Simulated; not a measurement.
Reactions of C$_{3}$H$_{9}$ISn, SMILES `[CH3][Sn]([CH3])([CH3])[I]`.

Gas-phase electronic energies from the program, PBE0-D4/def2-TZVP geometries. CCSD(T)/CBS adds triple-zeta CCSD(T) − MP2 to the extrapolated MP2 energy (def2 sets, frozen cores). This one scheme is used for every species, atoms too. For atomizations the MP2-based limit and the directly extrapolated one differ by several kJ/mol either way, and by 10 to 25 for some Ge, Se and Sn compounds, so smaller differences from it don't rank the levels. Open shells (•) are unrestricted, without spin–orbit coupling. Spin–orbit coupling would lower the free atoms: a little for C; strongly for I, Sn. def2 core potentials past Kr. Bonds to Br, I, Sn are less sure, by a few kJ/mol each and by 10 to 20 or more in all where they break to atoms, as the def2 sets lack core-valence functions. Scalar relativity is left out up to krypton. One conformer a species, not always the lowest.

Problem. Order these by ΔE at CCSD(T)/CBS, lowest first. (Estimate.)
A. `[CH3][Sn]([CH3])([CH3])[I]` → 3 C• + 9 H• + I• + Sn•
B. `[CH3][Sn]([CH3])([CH3])[I]` + CH₄ → `[CH3][Sn]([CH3])([CH3])[CH3]` + HI
C. `[CH3][Sn]([CH3])([CH3])[I]` → `CI` + `[CH3][Sn][CH3]`
D. `[CH3][Sn]([CH3])([CH3])[I]` + HCl → `[CH3][Sn]([CH3])([CH3])[Cl]` + HI
E. `[CH3][Sn]([CH3])([CH3])[I]` + H₂ → `[CH3][SnH]([CH3])[CH3]` + HI
F. `[CH3][Sn]([CH3])([CH3])[I]` + HBr → `[CH3][Sn]([CH3])([CH3])[Br]` + HI
G. `[CH3][Sn]([CH3])([CH3])[I]` + `CCNCC` → `CC[N](CC)[Sn]([CH3])([CH3])[CH3]` + HI

Solution. F (+0.08 eV), D (+0.26 eV), E (+1.29 eV), G (+1.45 eV), B (+1.67 eV), C (+2.57 eV), A (+50.74 eV).

Largest T1 diagnostic: 0.013, for `[CH3][Sn][CH3]`.

Wall-clock times of runs on species here (2 to 28 atoms): PBE0-D4/def2-TZVP relaxation (14 runs), 0.15 to 98 s each on 2 to 6 threads, plus one NVIDIA H100 GPU for 5 of the runs; PBE0-D4/def2-TZVP vibrational analysis (12 runs), 0.15 s to 4.2 min each on 2 to 4 threads, plus one NVIDIA H100 GPU for 3 of the runs. They ran on various AMD EPYC and Arm Neoverse processors (where recorded). Some hosts and some GPUs were shared, and the program was a development build.
